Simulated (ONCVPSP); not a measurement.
## Before and after: ONCV potential for At

ONCVPSP 4.0.1 input, shortened (lines: element, Z, core and valence counts, functional; n l f; lmax; l rc ep ncon nbas qcut; lloc lpopt rc5 dvloc0; l nproj debl; icmod fcfact rcfact), PBE, scalar-relativistic:

```
  At 85.00   10    5        4      upf
    1    0    2.00
    2    0    2.00
    2    1    6.00
    3    0    2.00
    3    1    6.00
    3    2   10.00
    4    0    2.00
    4    1    6.00
    4    2   10.00
    4    3   14.00
    5    0    2.00
    5    1    6.00
    5    2   10.00
    6    0    2.00
    6    1    4.00
    3
    0    1.45    0.00    4    8    9.10
    1    1.40    0.00    4    7    8.00
    2    1.70    0.00    4    9    9.50
    3    1.40    0.05    4    7    7.40
    4    5    0.95    6.00
    0    2    3.40
    1    2    0.60
    2    2    0.80
    3    1    2.60
    0    0.00    0.00
```

In the d channel the program set the typed energies aside and used -1.785, 0.250 Ha.

Change: reference 5s2 5p6 5d10 6s1.5 6p5.5. In the d channel the program set the typed energies aside and used -1.485, 0.250 Ha.

Cutoffs: the cutoffs (Ha) at which the residual kinetic energy of the hardest occupied pseudo-wave falls to 1 and 0.1 mHa per electron; they do not see the model core or the augmentation charge, which bear on the density cutoff. Errors are all-electron minus pseudo energies relative to the spin-unpolarised reference configuration.

Q: What does the change do?

A: The potential gets neither clearly harder nor softer (31 Ha and 37 Ha → 31 Ha and 37 Ha); neither file shows a bound ghost.

| quantity | base | changed |
| --- | --- | --- |
| cutoff, loose | 31 Ha | 31 Ha |
| cutoff, tight | 37 Ha | 37 Ha |
| loose cutoff by channel | s 31 Ha, p 20 Ha, d 30 Ha | s 31 Ha, p 20 Ha, d 30 Ha |
| bound ghosts | none | none |
| GHOST(+) flags under 300 eV | s at 170.8 eV | s at 178.9 eV |
| largest error over its own tests, meV | -23 | -26 |
| s: phases at 1.47 bohr within 0.05 rad from the reference energy up to (Ha; the scan ends near 5) | to the end of the scan | to the end of the scan |
| p: phases at 1.42 bohr within 0.05 rad from the reference energy up to (Ha; the scan ends near 5) | to the end of the scan | to the end of the scan |
| d: phases at 1.72 bohr within 0.05 rad from the reference energy up to (Ha; the scan ends near 5) | to the end of the scan | to the end of the scan |
| f: phases at 1.42 bohr within 0.05 rad from the reference energy up to (Ha; the scan ends near 5) | to the end of the scan | n/a |

Of two timed runs behind this, the shorter took 5.8 s of wall time and the longer 5.9 s, on one thread (processor not recorded).
